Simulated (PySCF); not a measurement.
Match the calculated data to a structure.

All candidates are C5H9NS.

* Dipole: 4.90 D [PBE0/def2-SVPD]
* UV, strongest line: among the 6 lowest singlet transitions: S2 at 5.14 eV (241 nm, f = 0.177) [TDDFT PBE0/def2-SVPD]
* NMR, other nuclei: isotropic shieldings of nuclei other than C and H, by class: 119 (1 N), 155 (1 S) ppm [GIAO PBE0/pcSseg-1]
* 1H NMR: chemical shifts (computed TMS as zero) by class: 6.83 (1 H), 6.68 (1 H), 2.66 (2 H), 0.75 (1 H), 0.60 (2 H), 0.12 (2 H) ppm [GIAO PBE0/pcSseg-1]
* 13C NMR: chemical shifts (computed TMS as zero) by class: 214.1 (1 C), 51.9 (1 C), 12.2 (1 C), 5.6 (2 C) ppm [GIAO PBE0/pcSseg-1]
* Polarisability: 90.2 au [PBE0/def2-SVPD]
* UV, first state: lowest singlet excitation: 3.41 eV (364 nm, f = 0.000) [TDDFT PBE0/def2-SVPD]
* Rotational structure: rotational constants A, B, C: 5.936, 1.102, 0.969 GHz [GFN2-xTB]
* Triplet: lowest triplet excitation (Tamm–Dancoff): 3.07 eV [TDA PBE0/def2-SVPD]

Electronic properties: PySCF, gas phase, density fitting. Levels stand in brackets. One conformer (not necessarily the lowest) at the GFN2-xTB geometry, without solvent, vibrations or thermal averaging. NMR values are class means; diastereotopic atoms form classes of their own.

Question: Which candidate is it?
A. `C=CC(=S)N(C)C`
B. `NC(=S)CC1CC1`
C. `CCSCCC#N`
D. `C/N=C/C=C\SC`
E. `C=NC[C@@H]1C[C@@H]1S`

Answer: B. It is `NC(=S)CC1CC1`. Numbering: `[NH2:1][C:2](=[S:3])[CH2:4][CH:5]1[CH2:6][CH2:7]1`. Its formula, C5H9NS, gives 2 degrees of unsaturation: 1 ring and 1 π bond in the structure found. 5 carbons fall into 4 classes; from least to most shielded: thiocarbonyl carbon [C2] (214.1 ppm), chain CH2 carbon [C4] (51.9 ppm), three-membered-ring carbon [C5] (12.2 ppm), three-membered-ring carbon [C6/C7] (5.6 ppm, 2 C, up to 2.8 ppm apart in this geometry). Hydrogen classes from least to most shielded: 1 H on a nitrogen bound to a thiocarbonyl carbon, N1 (6.83 ppm), 1 H on a nitrogen bound to a thiocarbonyl carbon, N1 (6.68 ppm), 2 H on a chain CH2 carbon, C4 (2.66 ppm, a mean of values up to 1.9 ppm apart in this geometry), 1 H on a three-membered-ring carbon, C5 (0.75 ppm), 2 H on 2 three-membered-ring carbons, C6/C7 (0.60 ppm), 2 H on 2 three-membered-ring carbons, C6/C7 (0.12 ppm). The other shieldings belong to: 119 ppm, nitrogen bound to a thiocarbonyl carbon [N1]; 155 ppm, thiocarbonyl sulfur [S3]. S1 is mainly HOMO→LUMO (weight 0.99); the largest Löwdin shares of the orbital it empties are 0.77 on the thiocarbonyl sulfur and 0.12 on the thiocarbonyl carbon, of the orbital it fills 0.36 on the thiocarbonyl carbon, 0.31 on the thiocarbonyl sulfur, 0.15 on the nitrogen bound to a thiocarbonyl carbon and 0.06 on the chain CH2 carbon. The optimised geometry has point group C1 and is an asymmetric top.

The others, at the same levels:
- `CCSCCC#N` fails: it has 5 carbon classes against 4; its computed 13C shifts are 122.3 (1 C), 37.4 (1 C), 37.4 (1 C), 22.9 (1 C), 19.3 (1 C) ppm, 1H shifts are 2.68 (2 H), 2.57 (2 H), 2.37 (2 H), 1.31 (3 H) ppm and rotational constant A is 4.170 GHz (against 5.936 GHz).
- `C=CC(=S)N(C)C` fails: it has 5 carbon classes against 4; its computed 13C shifts are 203.7 (1 C), 141.7 (1 C), 137.5 (1 C), 44.0 (1 C), 39.6 (1 C) ppm, 1H shifts are 7.12 (1 H), 6.62 (1 H), 5.98 (1 H), 3.76 (3 H), 3.19 (3 H) ppm and rotational constant A is 2.920 GHz (against 5.936 GHz).
- `C/N=C/C=C\SC` fails: it has 5 carbon classes against 4; its computed 13C shifts are 159.7 (1 C), 158.1 (1 C), 118.7 (1 C), 45.1 (1 C), 26.6 (1 C) ppm, 1H shifts are 8.18 (1 H), 7.11 (1 H), 6.33 (1 H), 3.82 (3 H), 1.78 (3 H) ppm and lowest singlet excitation is 3.74 eV (331 nm, f = 0.000) (against 3.41 eV).
- `C=NC[C@@H]1C[C@@H]1S` fails: it has 5 carbon classes against 4; its computed 13C shifts are 155.6 (1 C), 68.6 (1 C), 20.5 (1 C), 19.3 (1 C), 17.1 (1 C) ppm, 1H shifts are 7.77 (1 H), 7.28 (1 H), 4.90 (1 H), 4.19 (1 H), 3.59 (1 H), 2.22 (1 H), 1.04 (1 H), 0.79 (1 H), 0.62 (1 H) ppm and lowest singlet excitation is 4.86 eV (255 nm, f = 0.001) (against 3.41 eV).

Each candidate is one conformer, not necessarily the lowest. Dipoles, sizes and rotational constants follow the conformer. The torsions of the flexible species, by atom-mapped SMILES:
- `[NH2:1][C:2](=[S:3])[CH2:4][CH:5]1[CH2:6][CH2:7]1`: N1–C2–C4–C5 -36°, C2–C4–C5–C6 160°, H–N1–C2–S3 -1°, H–N1–C2–S3 -178°
- `[CH3:1][CH2:2][S:3][CH2:4][CH2:5][C:6]#[N:7]`: C1–C2–S3–C4 68°, C2–S3–C4–C5 -102°, S3–C4–C5–C6 177°
- `[CH2:1]=[CH:2][C:3](=[S:4])[N:5]([CH3:6])[CH3:7]`: C1–C2–C3–S4 -26°, C2–C3–N5–C6 172°
- `[CH3:1]/[N:2]=[CH:3]/[CH:4]=[CH:5]\[S:6][CH3:7]`: N2–C3–C4–C5 1°, C4–C5–S6–C7 179°
- `[CH2:1]=[N:2][CH2:3][C@@H:4]1[CH2:5][C@@H:6]1[SH:7]`: C1–N2–C3–C4 121°, N2–C3–C4–C5 140°, H–S7–C6–C5 -114°

Timing: 10 timed runs behind this (inputs of 16 atoms) took 11 to 78 s of wall time each (median 46 s), on one thread of various AMD EPYC and Arm Neoverse processors (where recorded). Of these: PBE0/pcSseg-1 NMR shielding (5 runs), 11 to 70 s each; TDDFT PBE0/def2-SVPD (3 runs), 30 to 73 s each. The times give a sense of scale, and aren't a controlled comparison. Some hosts were shared, so the times are rough.
